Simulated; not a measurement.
In(NHMe2)H3 (C₂H₁₀InN), relaxed as a singlet with RKS PBE-D4/def2-SVP, starting from the GFN2-xTB geometry. Force threshold 0.02 eV/Å.

In the def2 sets In takes a core potential; there is no spin–orbit coupling.

Start:

| atom | x (Å) | y (Å) | z (Å) |
| --- | --- | --- | --- |
| In1 | 0.221 | -1.914 | -0.473 |
| N2 | -0.374 | 0.175 | 0.339 |
| C3 | -0.792 | 1.022 | -0.770 |
| C4 | 0.756 | 0.740 | 1.064 |
| H5 | -1.157 | 0.086 | 0.987 |
| H6 | -1.648 | 0.562 | -1.268 |
| H7 | 0.028 | 1.082 | -1.489 |
| H8 | -1.059 | 2.033 | -0.442 |
| H9 | 0.536 | 1.737 | 1.464 |
| H10 | 1.027 | 0.070 | 1.882 |
| H11 | 1.607 | 0.807 | 0.383 |
| H12 | -1.224 | -2.311 | -1.257 |
| H13 | 0.552 | -2.673 | 1.004 |
| H14 | 1.528 | -1.415 | -1.422 |

```csv
step,energy (eV),largest force component (eV/Å),SCF passes
1,-8892.2142,0.797,17
2,-8892.3561,0.210,19
3,-8892.3699,0.097,19
4,-8892.3743,0.104,19
5,-8892.3749,0.042,20
6,-8892.3750,0.005,21
```

Force components are those of the run's own axes.

End:

Cartesian coordinates in Å:
```
In 0.2268 -2.0145 -0.4955
N -0.3436 0.1889 0.3158
C -0.8005 1.0532 -0.7812
C 0.7659 0.7680 1.0858
H -1.1331 0.0071 0.9506
H -1.6605 0.5810 -1.2933
H 0.0175 1.1642 -1.5208
H -1.0954 2.0679 -0.4281
H 0.5190 1.7740 1.4960
H 1.0339 0.0905 1.9189
H 1.6522 0.8660 0.4277
H -1.3182 -2.3445 -1.2642
H 0.5625 -2.7172 1.0795
H 1.5733 -1.4846 -1.4913
```

By distances, no bond broke or formed. The bond that changes most is In1–N2, from 2.32 to 2.42 Å (atoms count from 1).

No frequencies were taken in this run, so the end may be a saddle point.

Run time 7 s (4 threads of Arm Neoverse V1 on a shared host).
